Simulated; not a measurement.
The gradient vanishes at this geometry of Mo(O)2(OH)2 (point group C2).

```xyz
7

Mo     0.3658    -0.0032     0.0671
O      1.5008     0.9671    -0.6932
O      1.1404    -0.9901     1.1779
O     -0.4956    -1.0462    -1.2241
H     -0.6548    -1.9880    -1.1197
O     -0.8803     1.0581     0.9716
H     -0.9762     2.0022     0.8204
```
Charge 0, spin multiplicity 1.

Minimum or saddle, according to PBE0/def2-TZVP with def2 ECPs, unrestricted?

Minimum. Modes (cm⁻¹): 206, 231, 238, 274, 277, 307 (the lowest ones). No other multiplicity that converged ends lower. At this point <S²> = 0.00. Spin–orbit coupling is left out, which matters for heavy atoms.
